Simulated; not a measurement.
Results of a calculation; reference values are marked as such.
Cn, configuration [Rn] 5f14 6d10 7s2 (a chosen configuration; the ground configuration is not known). Level of theory: Dirac Kohn-Sham, BLYP, spin-unpolarised, spherical densities, finite nucleus; Fermi nuclear charge, rms radius 6.07 fm (estimated from 0.836 A^(1/3) + 0.57 fm) (a radial shooting solver on a logarithmic mesh with Libxc functionals).

Normalised radial functions P(r) = r R(r) (large component), r in bohr:

```
   r/bohr * 5f7/2, o 6p3/2, + 7p1/2 (the largest magnitude, 1.26, reaches the edge; | marks zero, & curves that meet)
 0.001178                             &
 0.001622                             &
 0.002251                             &
   0.0031                             &+
  0.00427                             *&
 0.005927                             *&
 0.008162                             *+o
  0.01124                             *+ o
   0.0156                             *+  o
  0.02149                             *+   o
  0.02983                             *+  o
  0.04108                            +|*o
  0.05657                           & |  *
  0.07853                       o   + |     *
   0.1082                        o    +          *
   0.1489                             | +o            *
   0.2068                             | +      o    *
   0.2847                           + | o*
   0.3921               *  o      +   |
   0.5443  *                 o        |+
   0.7496   *                         |    +    o
    1.032             *               |  +                   o
    1.433                      * +    |                  o
    1.973                  +        * |        o
    2.718                +            * o
    3.773                   +         &
    5.195                       +     &
    7.155                          +  &
    9.932                            +&
```

5f7/2: eigenvalue -68.559 eV, 1 radial node at r = 0.304 bohr, <r> = 0.720 bohr, 90 % of the charge inside 1.09 bohr. 6p3/2: eigenvalue -52.340 eV, 4 radial nodes at r = 0.0486, 0.135, 0.300, 0.642 bohr, <r> = 1.23 bohr, 90 % of the charge inside 1.76 bohr. 7p1/2 (empty): eigenvalue -2.701 eV, 5 radial nodes at r = 0.0356, 0.109, 0.249, 0.525, 1.19 bohr, <r> = 3.38 bohr, 90 % of the charge inside 5.27 bohr.

Time and hardware: the run behind this took 0.29 s (wall time) on one thread (processor not recorded).
